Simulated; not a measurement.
Reaction (redistribution): `[SiH3][SnH3]` + `N/C=C\[SiH2]I` → `N/C=[CH]/[SnH3]` + `[SiH3][SiH2]I`

Computed with an electronic-structure code on PBE0-D4/def2-TZVP structures; ΔE is electronic, products minus reactants. CBS: MP2 limit from def2 TZ/QZ plus the TZ coupled-cluster correction, frozen cores. Double bonds are as drawn, so ΔE can hold a change between cis and trans. DFT in def2-TZVPP. B3LYP here is the variant with VWN-RPA as its local correlation; programs differ in this. def2 core potentials past Kr. For I, Sn outer-core shells are correlated without core-valence functions, which leaves a few kJ/mol of doubt a bond. Each species was taken in one conformer, which may not be the lowest.

| level | ΔE (kJ/mol) | difference from CCSD(T)/CBS |
| --- | --- | --- |
| PBE-D4 | 60.5 | 6.6 |
| B3LYP-D4 | 62.5 | 8.6 |
| ωB97X-V | 55.5 | 1.6 |
| ωB97M-V | 61.7 | 7.8 |
| B2PLYP | 56.8 | 2.9 |
| PBE | 57.6 | 3.7 |
| r2SCAN | 61.3 | 7.4 |
| PBE0 | 58.0 | 4.1 |
| B3LYP | 57.8 | 3.9 |
| HF/def2-TZVPP | 52.2 | -1.7 |
| MP2/def2-TZVPP | 55.9 | 2.0 |
| SCS-MP2/def2-TZVPP | 51.7 | -2.2 |
| HF/def2-QZVPP | 51.9 | -2.0 |
| MP2/def2-QZVPP | 57.5 | 3.6 |
| HF/CBS(def2) | 51.8 | -2.1 |
| MP2/CBS(def2) | 59.0 | 5.1 |
| CCSD(T)/CBS | 53.9 | 0 |

Largest T1 diagnostic among the species: 0.013.

The D4 term adds +4.6 kJ/mol with B3LYP and +2.7 kJ/mol with PBE0; it sums over pairs of atoms, weighted by their polarisabilities, and B3LYP, whose exchange is more repulsive, gets the larger term.

CCSD(T)/CBS has its own doubt, a few kJ/mol and more with outer-core shells, so smaller differences from it don't rank the levels.

Wall-clock times of runs on species here (8 to 11 atoms): PBE-D4/def2-TZVPP single point (4 runs), 2.3 to 3.6 s each; wB97X-V/def2-TZVPP single point (4 runs), 7 to 13 s each; MP2/def2-QZVPP single point (4 runs), 19 to 34 s each; CCSD(T)/def2-TZVPP single point (4 runs), 69 s to 7.1 min each. They ran on 2 to 4 threads of Arm Neoverse V1 or Arm Neoverse V2 (where recorded). Some hosts were shared with other jobs. The program was a development build.
